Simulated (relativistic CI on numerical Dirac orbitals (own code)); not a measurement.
Forbidden lines of Cn XLVI

Method of calculation: Dirac-Coulomb-Breit CI, KLI orbitals optimised for each configuration, model QED, unscaled Slater integrals (own radial code, finite nucleus).

Configurations in the expansion (outside the closed core [Kr] 4d10): 4f14 5s2 5p5, 4f14 5s2 5p4 5d, 4f14 5s 5p6, 4f14 5s2 5p4 5f, 4f14 5s 5p5 5d, 4f14 5s2 5p4 5g, 4f14 5s 5p5 5f, 4f14 5s2 5p3 5d 5f, 4f14 5s 5p5 5g, 4f14 5s2 5p4 6s, 4f13 5s2 5p6, 4f14 5s 5p4 5d2, 4f14 5p6 5d, 4f14 5s2 5p4 6p, 4f14 5p6 5f, 4f14 5s2 5p3 5f 6s, 4f14 5s 5p4 5d 6s, 4f14 5p6 6s, 4f14 5s2 5p4 6d, 4f14 5s 5p5 6s, 4f13 5s2 5p5 5d, 4f14 5s2 5p3 5f 5g, 4f14 5s 5p4 5d 5g, 4f14 5p6 5g, 4f14 5p5 5d2, 4f14 5p4 5d3, 4f14 5p4 5d2 5f, 4f14 5p4 5d2 5g, 4f14 5s2 5p3 5d 6s, 4f14 5s2 5p2 5d2 6s, 4f14 5s2 5p2 5d 5f 6s, 4f14 5s 5p3 5d2 6s, 4f14 5s2 5p2 5d 5g 6s, 4f14 5s 5p3 5d 5f 6s, 4f14 5s2 5p3 6s2, 4f14 5s2 5p2 5d 6s2, 4f14 5s2 5p2 5f 6s2, 4f14 5s 5p3 5d 6s2, 4f14 5s2 5p2 5g 6s2, 4f14 5s 5p3 5f 6s2. Double excitations out of closed p, d and f shells are left out; levels of such configurations are missing from the list, as are those of other unlisted configurations, and high levels can miss mixing partners. These lack a partner that the ground configuration has and come out too high: 4f14 5s2 5p4 6s, 4f13 5s2 5p6, 4f14 5s2 5p4 6p, 4f14 5s2 5p4 6d, 4f13 5s2 5p5 5d.

| λ vac (Å) | Lower | Upper | Type | A (s⁻¹) | log gf |
| --- | --- | --- | --- | --- | --- |
| 17.428 | 4f14 5s2 5p5 2P°_3/2 [1] | 4f13 5s2 5p6 2F°_7/2 [180] | E2 | 6.09e+08 | -3.65 |
| 20.452 | 4f14 5s2 5p4 5d 2F_7/2 [5] | 4f14 5s 5p4 5d2 2H_11/2 [230] | E2 | 2.38e+09 | -2.75 |
| 20.534 | 4f14 5s2 5p4 5d 2D_3/2 [6] | 4f14 5s 5p4 5d2 2P_1/2 [238] | E2 | 3.33e+09 | -3.38 |
| 20.547 | 4f14 5s2 5p4 5d 4D_5/2 [3] | 4f14 5s 5p4 5d2 4G_9/2 [223] | E2 | 1.99e+09 | -2.90 |
| 21.156 | 4f14 5s2 5p4 5d 2F_7/2 [5] | 4f14 5s 5p4 5d2 4G_11/2 [205] | E2 | 6.86e+08 | -3.26 |
| 21.207 | 4f14 5s2 5p4 5d 4D_5/2 [3] | 4f14 5s 5p4 5d2 6D_9/2 [204] | E2 | 4.11e+08 | -3.56 |
| 21.370 | 4f14 5s2 5p4 5d 4F_9/2 [8] | 4f14 5s 5p4 5d2 6G_13/2 [245] | E2 | 8.96e+08 | -3.07 |
| 21.782 | 4f14 5s2 5p4 5d 4D_5/2 [3] | 4f14 5s 5p4 5d2 2D_3/2 [192] | E2 | 1.07e+09 | -3.52 |
| 21.838 | 4f14 5s2 5p4 5d 2F_7/2 [5] | 4f14 5s 5p4 5d2 2D_3/2 [192] | E2 | 1.04e+09 | -3.53 |
| 21.908 | 4f14 5s2 5p4 5d 4F_9/2 [8] | 4f14 5s 5p4 5d2 2H_11/2 [230] | E2 | 5.31e+08 | -3.34 |
| 22.115 | 4f14 5s2 5p4 5d 4D_3/2 [2] | 4f14 5s 5p4 5d2 4D_1/2 [186] | E2 | 1.98e+09 | -3.54 |
| 22.123 | 4f14 5s2 5p4 5d 2F_7/2 [5] | 4f14 5s 5p4 5d2 2G_7/2 [190] | E2 | 1.43e+09 | -3.08 |
| 22.189 | 4f14 5s2 5p4 5d 2D_3/2 [6] | 4f14 5s 5p4 5d2 4P_1/2 [191] | E2 | 1.79e+09 | -3.58 |
| 22.475 | 4f14 5s2 5p4 5d 2D_3/2 [6] | 4f14 5s 5p4 5d2 2F_5/2 [189] | E2 | 1.40e+09 | -3.20 |
| 22.517 | 4f14 5s2 5p4 5d 2D_3/2 [6] | 4f14 5s 5p4 5d2 4F_5/2 [187] | E2 | 1.06e+09 | -3.32 |
| 22.678 | 4f14 5s2 5p4 5d 2F_7/2 [7] | 4f14 5s 5p4 5d2 4G_11/2 [205] | E2 | 1.64e+09 | -2.82 |
| 22.685 | 4f14 5s2 5p4 5d 4D_5/2 [3] | 4f14 5s 5p4 5d2 4F_9/2 [181] | E2 | 9.56e+08 | -3.13 |
| 22.693 | 4f14 5s2 5p4 5d 4F_9/2 [8] | 4f14 5s 5p4 5d2 4H_13/2 [206] | E2 | 1.64e+09 | -2.75 |
| 22.735 | 4f14 5s2 5p4 5d 4D_3/2 [2] | 4f14 5s 5p4 5d2 4F_7/2 [176] | E2 | 9.54e+08 | -3.23 |
| 22.745 | 4f14 5s2 5p4 5d 2F_7/2 [5] | 4f14 5s 5p4 5d2 4F_9/2 [181] | E2 | 1.58e+09 | -2.91 |
| 22.797 | 4f14 5s2 5p4 5d 2F_7/2 [7] | 4f14 5s 5p4 5d2 6D_9/2 [204] | E2 | 6.52e+08 | -3.29 |
| 22.862 | 4f14 5s2 5p4 5d 4D_5/2 [3] | 4f14 5s 5p4 5d2 4F_7/2 [176] | E2 | 5.43e+08 | -3.47 |
| 22.990 | 4f14 5s2 5p4 5d 4F_9/2 [8] | 4f14 5s 5p4 5d2 6G_11/2 [198] | E2 | 7.55e+08 | -3.14 |
| 26.464 | 4f14 5s2 5p4 5d 2F_7/2 [5] | 4f14 5s2 5p3 5d 5f 4H_11/2 [97] | E2 | 5.16e+08 | -3.19 |
| 27.895 | 4f14 5s2 5p4 5d 4D_5/2 [3] | 4f14 5s2 5p3 5d 5f 2F_7/2 [85] | E2 | 1.04e+09 | -3.01 |
| 27.941 | 4f14 5s2 5p4 5d 4D_5/2 [3] | 4f14 5s2 5p3 5d 5f 2G_9/2 [84] | E2 | 1.35e+09 | -2.80 |
| 27.975 | 4f14 5s2 5p4 5d 2D_3/2 [6] | 4f14 5s2 5p3 5d 5f 2P_1/2 [92] | E2 | 1.21e+09 | -3.55 |
| 27.999 | 4f14 5s2 5p4 5d 4D_3/2 [2] | 4f14 5s2 5p3 5d 5f 2F_7/2 [77] | E2 | 9.75e+08 | -3.04 |
| 28.086 | 4f14 5s2 5p4 5d 2D_3/2 [6] | 4f14 5s2 5p3 5d 5f 2D_3/2 [91] | E2 | 1.06e+09 | -3.30 |
| 45.729 | 4f14 5s2 5p4 5d 4D_7/2 [34] | 4f14 5s2 5p4 5d 2D_5/2 [193] | M1 | 1.18e+08 | -3.65 |
| 45.958 | 4f14 5s2 5p4 5d 4F_9/2 [8] | 4f14 5s2 5p4 5d 2F_7/2 [39] | M1 | 4.83e+07 | -3.91 |
| 46.768 | 4f14 5s2 5p4 5d 2F_7/2 [7] | 4f14 5s2 5p4 5d 2G_9/2 [37] | E2 | 2.19e+07 | -4.14 |
| 46.809 | 4f14 5s2 5p4 5d 2F_7/2 [7] | 4f14 5s2 5p4 5d 2F_5/2 [36] | M1 | 9.06e+07 | -3.75 |
| 46.941 | 4f14 5s2 5p4 5d 4F_9/2 [8] | 4f14 5s2 5p4 5d 2G_9/2 [37] | E2 | 3.19e+07 | -3.98 |
| 46.941 | 4f14 5s2 5p4 5d 4F_9/2 [8] | 4f14 5s2 5p4 5d 2G_9/2 [37] | M1 | 5.75e+07 | -3.72 |
| 47.253 | 4f14 5s2 5p5 2P°_3/2 [1] | 4f14 5s2 5p5 2P°_1/2 [13] | E2 | 8.57e+07 | -4.24 |
| 47.253 | 4f14 5s2 5p5 2P°_3/2 [1] | 4f14 5s2 5p5 2P°_1/2 [13] | M1 | 1.41e+08 | -4.02 |
| 47.323 | 4f14 5s2 5p4 5d 2F_7/2 [5] | 4f14 5s2 5p4 5d 2G_7/2 [23] | E2 | 3.54e+07 | -4.02 |
| 47.323 | 4f14 5s2 5p4 5d 2F_7/2 [5] | 4f14 5s2 5p4 5d 2G_7/2 [23] | M1 | 5.97e+07 | -3.79 |
| 47.682 | 4f14 5s2 5p4 5d 2F_7/2 [7] | 4f14 5s2 5p4 5d 4D_7/2 [34] | M1 | 4.27e+07 | -3.93 |
| 47.861 | 4f14 5s2 5p4 5d 4F_9/2 [8] | 4f14 5s2 5p4 5d 4D_7/2 [34] | E2 | 3.05e+07 | -4.08 |
| 47.861 | 4f14 5s2 5p4 5d 4F_9/2 [8] | 4f14 5s2 5p4 5d 4D_7/2 [34] | M1 | 5.69e+07 | -3.81 |
| 48.048 | 4f14 5s2 5p4 5d 2D_5/2 [10] | 4f14 5s2 5p4 5d 2F_7/2 [39] | E2 | 3.23e+07 | -4.05 |
| 49.168 | 4f14 5s2 5p4 5d 2D_5/2 [10] | 4f14 5s2 5p4 5d 2F_5/2 [36] | M1 | 4.75e+07 | -3.99 |
| 52.161 | 4f14 5s2 5p4 5d 2D_5/2 [12] | 4f14 5s2 5p4 5d 4D_7/2 [34] | M1 | 3.84e+07 | -3.90 |

Terms are leading LS components. Brackets give the number of a level in order of energy, since labels repeat. The list gives strong lines, with weight on those to low levels, among the lowest 400 of 8548 levels, so that lines to higher ones, which can be the strongest, are missing. Levels whose partners in the same complex of configurations lie outside the list can be far off, and so can their lines. Rates are taken at the computed energies, electric ones in the length gauge.

At this charge energies of transitions that change n are usually good to better than 1 %, and those within a shell (Δn = 0) to a few per cent.

LS names give the leading component of a level, which can be under half, so a name can repeat, a term be missing and a line seem to break the LS rules.

The run behind this took 12 s of wall time on one thread of Arm Neoverse V2. The host was shared with other jobs.
